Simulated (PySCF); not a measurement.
The same groups moved round the core (propene cyano+silyl). Isolated molecules, 0 K electronic values unless said otherwise. One relaxed conformer stands for each flexible species; it need not be the lowest. Strings in code marks are SMILES. All members: neutral, multiplicity 1. Level: B3LYP-D3(BJ)/def2-TZVP (PySCF). B3LYP has the VWN-RPA correlation part, as in Gaussian. Delta-SCF ions had no search for a lower state.  The removal energy is E(N − 1 electrons) − E(N electrons) at the parent's geometry; ε(HOMO) is measured against the vacuum level.

```csv
species,−ε(HOMO) (eV),vertical ionisation energy (Delta-SCF) (eV)
`N#C/C=C\C[SiH3]` (C–C–C–Si torsion 98°),7.50,9.60
`C=C[C@@H]([SiH3])C#N` (C–C–C–Si torsion 100°),7.69,9.81
`C/C([SiH3])=C/C#N`,7.78,9.88
`C/C(C#N)=C/[SiH3]`,7.84,withheld
`N#CC/C=C/[SiH3]` (C–C–C–C torsion 125°),8.07,10.20
`C=C([SiH3])CC#N` (Si–C–C–C torsion 59°),8.11,10.29
```

### Question
Fit vertical ionisation energy (Delta-SCF) = a + b·x to the 5 complete rows by least squares, with x = −ε(HOMO) in eV. Give a, b and the rms residual, and predict the withheld value.

### Answer
Means of the 5 rows: x̄ = 7.83, ȳ = 9.956 eV. Σ(x − x̄)² = 0.267 and Σ(x − x̄)(y − ȳ) = 0.2938, so b = 1.100 and a = ȳ − b·x̄ = 1.343 eV. The rms residual is 0.018 eV. At x = 7.84 the line gives 9.97 eV. The run for `C/C(C#N)=C/[SiH3]` gave 9.91 eV, so the line is off by 0.06 eV, more than twice the rms residual.

Codes: PySCF.
